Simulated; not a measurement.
Species: the strontium ion Sr3+. Configuration: [Ar] 3d9.75 4s2 4p5 5s0.25 (fractional occupations, a model configuration). Method: Dirac Kohn-Sham, PBE, spin-unpolarised, spherical densities, finite nucleus; open shells are shared between the two j in proportion to 2j + 1; Fermi nuclear charge, rms radius 4.224 fm; computed with a radial shooting solver on a logarithmic mesh with Libxc functionals.

Unscreened Slater integrals over Kohn-Sham orbitals (hartree). Large and small components are both included. Empty in this configuration: 4d3/2.

\begin{tabular}{lr}
integral & value \\ \hline
F0(5s1/2,5s1/2) & 0.28795 \\
F0(5s1/2,4p3/2) & 0.35346 \\
G1(5s1/2,4p3/2) & 0.032831 \\
F0(5s1/2,4p1/2) & 0.35443 \\
G1(5s1/2,4p1/2) & 0.031807 \\
F0(5s1/2,4s1/2) & 0.35953 \\
G0(5s1/2,4s1/2) & 0.020912 \\
F0(5s1/2,4d3/2) & 0.33326 \\
G2(5s1/2,4d3/2) & 0.080008 \\
F0(4p3/2,4p3/2) & 0.60866 \\
F2(4p3/2,4p3/2) & 0.32216 \\
F0(4p3/2,4p1/2) & 0.61419 \\
G2(4p3/2,4p1/2) & 0.32466 \\
F0(4p3/2,4s1/2) & 0.64341 \\
G1(4p3/2,4s1/2) & 0.43457 \\
F0(4p3/2,4d3/2) & 0.50798 \\
F2(4p3/2,4d3/2) & 0.24765 \\
G1(4p3/2,4d3/2) & 0.30366 \\
G3(4p3/2,4d3/2) & 0.18549 \\
F0(4p1/2,4p1/2) & 0.61992 \\
F0(4p1/2,4s1/2) & 0.65019 \\
G1(4p1/2,4s1/2) & 0.44265 \\
F0(4p1/2,4d3/2) & 0.51096 \\
G1(4p1/2,4d3/2) & 0.30009 \\
F0(4s1/2,4s1/2) & 0.68610 \\
F0(4s1/2,4d3/2) & 0.52660 \\
G2(4s1/2,4d3/2) & 0.20990 \\
F0(4d3/2,4d3/2) & 0.44639 \\
F2(4d3/2,4d3/2) & 0.22829 \\
\end{tabular}

Timing: the run behind this took 0.11 s of wall time on one thread (processor not recorded).
